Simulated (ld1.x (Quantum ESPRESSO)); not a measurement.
## P: ultrasoft pseudisation with PBE, non-relativistic reference atom.

```json
{
  "Element": "P (Z = 15)",
  "Generator": "ld1.x (Quantum ESPRESSO) 7.5",
  "Type": "ultrasoft",
  "Functional": "PBE",
  "Relativity": "non-relativistic",
  "Frozen core": "[Ne]",
  "Valence charge": "5",
  "Reference configuration": "3s2 3p3",
  "Partial waves": "3s (bound): rcut 1.25, rcutus 1.70 bohr; 3s channel at 3.05 Ry: rcut 1.25, rcutus 1.70 bohr; 3p (bound): rcut 1.90, rcutus 2.05 bohr; 3p channel at 3.5 Ry: rcut 1.90, rcutus 2.05 bohr; 3d channel at 0.4 Ry: rcut 1.60, rcutus 1.95 bohr; 3d channel at 1.15 Ry: rcut 1.60, rcutus 1.95 bohr",
  "Local potential": "all-electron potential smoothed inside 2.05 bohr (lloc = -1)",
  "Core correction": "none",
  "Augmentation charge": "built from norm-conserving waves at rcut, not smoothed further"
}
```

All-electron outer shells of the reference configuration (PBE, non-relativistic, ld1.x):

```csv
shell,level (eV),outermost node (bohr),outermost maximum (bohr)
2p,-124.51,–,0.36
3s,-13.90,0.66,1.58
3p,-5.52,0.64,1.83
```

Results:

```
Largest excitation error                  : +194 meV (all-electron minus pseudo) for 3s1 3p0, out of 7 test configurations
Lowest eigenvalue of the overlap operator : 0.38 (p channel)
```

A Bessel basis up to 400 Ry misses an occupied level by 0.24 Ry, so cutoffs and ghosts were not judged.

Generation and tests took about 1.4 s on one core of a shared server CPU.
